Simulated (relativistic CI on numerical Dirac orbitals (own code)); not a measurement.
# Level scheme of Db⁹⁵⁺

These numbers are calculated, not measured: Dirac-Coulomb-Breit CI, separate exchange-only KLI orbitals for each configuration, a model potential for QED, unscaled Slater integrals (own radial code, finite nucleus).

Configurations in the expansion (outside the closed core 1s2): 2s2 2p6, 2s2 2p5 3s, 2s2 2p5 3p, 2s2 2p5 3d, 2s 2p6 3s, 2s 2p6 3p, 2s2 2p5 4s, 2s2 2p5 4p, 2s 2p6 3d, 2s2 2p5 4d, 2s2 2p5 4f, 2s2 2p4 3s2, 2s2 2p4 3s 3p, 2s2 2p4 3s 3d, 2s2 2p4 3p2, 2s2 2p4 3p 3d. Levels of other configurations are missing.

| No. | Configuration | Term | J | E (eV) | % | Next component (%) | Landé g | Lifetime (s) |
| --- | --- | --- | --- | --- | --- | --- | --- | --- |
| 1 | 2s2 2p6 | 1S | 0 | 0.0 | 100 |  |  |  |
| 2 | 2s2 2p5 3s | 3P° | 2 | 16386.6 | 100 |  | 1.434 | 8.69e-12 |
| 3 | 2s2 2p5 3s | 1P° | 1 | 16401.6 | 67 | 33 3P° | 1.086 | 1.02e-15 |
| 4 | 2s2 2p5 3p | 3D | 2 | 16653.0 | 50 | 33 1D | 1.099 | 1.36e-13 |
| 5 | 2s2 2p5 3p | 3P | 1 | 16654.5 | 50 | 30 3S | 1.424 | 6.41e-13 |
| 6 | 2s2 2p5 3p | 3D | 3 | 18827.4 | 100 |  | 1.281 | 1.52e-14 |
| 7 | 2s2 2p5 3p | 1P | 1 | 18829.6 | 56 | 37 3S | 1.277 | 1.53e-14 |
| 8 | 2s2 2p5 3p | 3P | 2 | 18850.7 | 67 | 33 1D | 1.281 | 1.32e-14 |
| 9 | 2s2 2p5 3p | 1S | 0 | 18947.7 | 65 | 35 3P |  | 1.31e-14 |
| 10 | 2s2 2p5 3d | 3P° | 0 | 19078.4 | 100 |  |  | 2.12e-14 |
| 11 | 2s2 2p5 3d | 3F° | 3 | 19085.2 | 53 | 40 1F° | 1.014 | 2.10e-14 |
| 12 | 2s2 2p5 3d | 3P° | 1 | 19091.5 | 58 | 38 3D° | 1.049 | 1.06e-15 |
| 13 | 2s2 2p5 3d | 3D° | 2 | 19103.2 | 54 | 19 1D° | 1.017 | 2.05e-14 |
| 14 | 2s2 2p5 3d | 3F° | 4 | 19510.8 | 100 |  | 1.204 | 7.01e-13 |
| 15 | 2s2 2p5 3d | 1D° | 2 | 19524.7 | 47 | 42 3P° | 1.176 | 2.59e-13 |
| 16 | 2s2 2p5 3d | 3D° | 3 | 19539.5 | 71 | 27 1F° | 1.197 | 6.68e-13 |
| 17 | 2s2 2p5 3d | 1P° | 1 | 19579.7 | 62 | 26 3P° | 1.071 | 8.26e-17 |
| 18 | 2s2 2p5 3s | 3P° | 0 | 24093.7 | 100 |  |  | 2.28e-13 |
| 19 | 2s2 2p5 3s | 3P° | 1 | 24095.7 | 67 | 33 1P° | 1.252 | 4.27e-15 |
| 20 | 2s2 2p5 3p | 3D | 1 | 24341.8 | 74 | 22 1P | 0.585 | 2.40e-13 |
| 21 | 2s2 2p5 3p | 3P | 0 | 24442.1 | 65 | 34 1S |  | 8.81e-14 |
| 22 | 2s2 2p5 4s | 3P° | 2 | 24451.9 | 100 |  | 1.439 | 2.18e-15 |
| 23 | 2s2 2p5 4s | 1P° | 1 | 24456.8 | 67 | 33 3P° | 1.080 | 1.17e-15 |
| 24 | 2s2 2p5 4p | 3D | 2 | 24558.7 | 50 | 33 1D | 1.104 | 1.83e-15 |
| 25 | 2s2 2p5 4p | 3P | 1 | 24559.3 | 50 | 30 3S | 1.419 | 1.78e-15 |
| 26 | 2s 2p6 3s | 3S | 1 | 24951.0 | 100 |  | 1.918 | 1.15e-15 |
| 27 | 2s 2p6 3s | 1S | 0 | 25022.4 | 99 |  |  | 1.21e-15 |
| 28 | 2s 2p6 3p | 3P° | 1 | 25217.7 | 67 | 33 1P° | 1.253 | 2.97e-16 |
| 29 | 2s 2p6 3p | 3P° | 0 | 25222.7 | 100 |  |  | 1.11e-15 |
| 30 | 2s2 2p5 4p | 3D | 3 | 25448.4 | 100 |  | 1.288 | 6.04e-15 |
| 31 | 2s2 2p5 4p | 1P | 1 | 25450.2 | 56 | 37 3S | 1.285 | 6.54e-15 |
| 32 | 2s2 2p5 4p | 3P | 2 | 25457.3 | 67 | 33 1D | 1.288 | 5.93e-15 |
| 33 | 2s2 2p5 4p | 1S | 0 | 25492.7 | 66 | 34 3P |  | 5.11e-15 |
| 34 | 2s2 2p5 4d | 3P° | 0 | 25544.0 | 100 |  |  | 2.13e-15 |
| 35 | 2s2 2p5 4d | 3F° | 3 | 25545.9 | 53 | 40 1F° | 1.021 | 2.01e-15 |
| 36 | 2s2 2p5 4d | 3P° | 1 | 25548.5 | 57 | 38 3D° | 1.050 | 1.34e-15 |
| 37 | 2s2 2p5 4d | 3D° | 2 | 25552.5 | 54 | 19 1D° | 1.024 | 2.02e-15 |
| 38 | 2s2 2p5 4d | 3F° | 4 | 25730.0 | 100 |  | 1.212 | 1.69e-15 |
| 39 | 2s2 2p5 4d | 1D° | 2 | 25735.2 | 47 | 42 3P° | 1.188 | 1.69e-15 |
| 40 | 2s2 2p5 4d | 3D° | 3 | 25740.8 | 71 | 27 1F° | 1.206 | 1.69e-15 |
| 41 | 2s2 2p5 4d | 1P° | 1 | 25754.8 | 62 | 26 3P° | 1.098 | 2.17e-16 |
| 42 | 2s2 2p5 4f | 3G | 4 | 25778.2 | 53 | 43 1G | 0.997 | 7.84e-16 |
| 43 | 2s2 2p5 4f | 3D | 1 | 25778.9 | 100 |  | 0.527 | 7.95e-16 |
| 44 | 2s2 2p5 4f | 3F | 2 | 25782.5 | 50 | 42 3D | 0.882 | 7.84e-16 |
| 45 | 2s2 2p5 4f | 3F | 3 | 25784.2 | 50 | 23 1F | 0.964 | 7.85e-16 |
| 46 | 2s2 2p5 4f | 3G | 5 | 25861.5 | 100 |  | 1.167 | 8.36e-16 |
| 47 | 2s2 2p5 4f | 1D | 2 | 25864.8 | 58 | 36 3D | 1.055 | 8.00e-16 |
| 48 | 2s2 2p5 4f | 1F | 3 | 25865.9 | 43 | 41 3D | 1.127 | 8.42e-16 |
| 49 | 2s2 2p5 4f | 3F | 4 | 25867.4 | 72 | 23 1G | 1.155 | 8.38e-16 |
| 50 | 2s2 2p5 3p | 3D | 2 | 26541.7 | 50 | 33 1D | 1.114 | 1.24e-14 |
| 51 | 2s2 2p5 3p | 3P | 1 | 26544.2 | 50 | 29 3S | 1.489 | 1.36e-14 |
| 52 | 2s2 2p5 3d | 3F° | 2 | 26798.4 | 75 | 20 1D° | 0.713 | 1.89e-14 |
| 53 | 2s2 2p5 3d | 3D° | 1 | 26825.6 | 50 | 34 1P° | 0.823 | 1.14e-16 |
| 54 | 2s2 2p5 3d | 3P° | 2 | 27235.9 | 47 | 35 3D° | 1.276 | 7.12e-14 |
| 55 | 2s2 2p5 3d | 3F° | 3 | 27239.1 | 44 | 33 1F° | 1.068 | 1.88e-13 |
| 56 | 2s 2p6 3p | 3P° | 2 | 27403.9 | 99 |  | 1.447 | 1.07e-15 |
| 57 | 2s 2p6 3p | 1P° | 1 | 27415.1 | 67 | 33 3P° | 1.155 | 4.48e-16 |
| 58 | 2s 2p6 3d | 3D | 1 | 27662.3 | 100 |  | 0.489 | 1.04e-15 |
| 59 | 2s 2p6 3d | 3D | 2 | 27664.8 | 63 | 37 1D | 1.052 | 9.64e-16 |
| 60 | 2s 2p6 3d | 3D | 3 | 28089.0 | 100 |  | 1.290 | 1.11e-15 |
| 61 | 2s 2p6 3d | 1D | 2 | 28110.4 | 63 | 37 3D | 1.047 | 9.57e-16 |
| 62 | 2s2 2p5 4s | 3P° | 0 | 32166.3 | 100 |  |  | 2.19e-15 |
| 63 | 2s2 2p5 4s | 3P° | 1 | 32166.4 | 67 | 33 1P° | 1.263 | 1.78e-15 |
| 64 | 2s2 2p5 4p | 3D | 1 | 32266.4 | 74 | 22 1P | 0.595 | 1.82e-15 |
| 65 | 2s2 2p5 4p | 3P | 0 | 32301.3 | 66 | 34 1S |  | 1.85e-15 |
| 66 | 2s2 2p4 3s2 | 3P | 2 | 32939.7 | 66 | 33 1D | 1.261 | 6.70e-16 |
| 67 | 2s2 2p4 3s2 | 1S | 0 | 33047.3 | 66 | 33 3P |  | 6.69e-16 |
| 68 | 2s2 2p4 3s 3p | 5P° | 2 | 33143.0 | 23 | 23 3D° | 1.392 | 2.07e-15 |
| 69 | 2s2 2p4 3s 3p | 3D° | 3 | 33163.6 | 40 | 23 5D° | 1.273 | 3.73e-15 |
| 70 | 2s2 2p5 4p | 3D | 2 | 33164.8 | 50 | 33 1D | 1.124 | 5.75e-15 |

Energies count from the lowest computed level; ° marks odd parity; lifetimes are radiative, by E1, M1, E2, M2 decay to levels of this space only.

The mean weight of the leading LS term, summed over parents, in these 70 levels is 69 %, and that of the leading jj configuration (from the same eigenvectors) 100 %, so jj coupling describes them better and the LS labels are nominal.

At this charge energies of transitions that change n are usually good to better than 1 %, and those within a shell (Δn = 0) to a few per cent.

LS names give the leading component of a level, which can be under half, so a name can repeat, a term be missing and a line seem to break the LS rules.

The run behind this needed 0.79 s on one thread (processor not recorded).
